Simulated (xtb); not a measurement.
xtb input:

```bash
xtb mol.xyz --gfn 2 --ohess tight --chrg 0 --uhf 1
```
mol.xyz:
```
13

C     -2.12961304    -0.17733998    -0.27909675
C     -0.76509242    -0.09991798    -0.07643414
C      0.11621334    -1.18489662     0.15938216
C      1.44288501    -0.62009953     0.26314880
C      1.45177704     0.69246740     0.07297470
C      0.08317828     1.18666826    -0.07830412
H     -2.74657344     0.71841956    -0.37361714
H     -2.58926779    -1.15688895    -0.20585730
H     -0.13893743    -2.20275480     0.20104324
H      2.37242866    -1.27959704     0.44050312
H      2.35110891     1.37436720     0.18190675
H     -0.03850506     1.67928744    -1.03643743
H     -0.27148728     1.88989461     0.66219424
```

Question: Which total energy does the run end on?

Answer: -16.32717 Eh (GFN2-xTB).
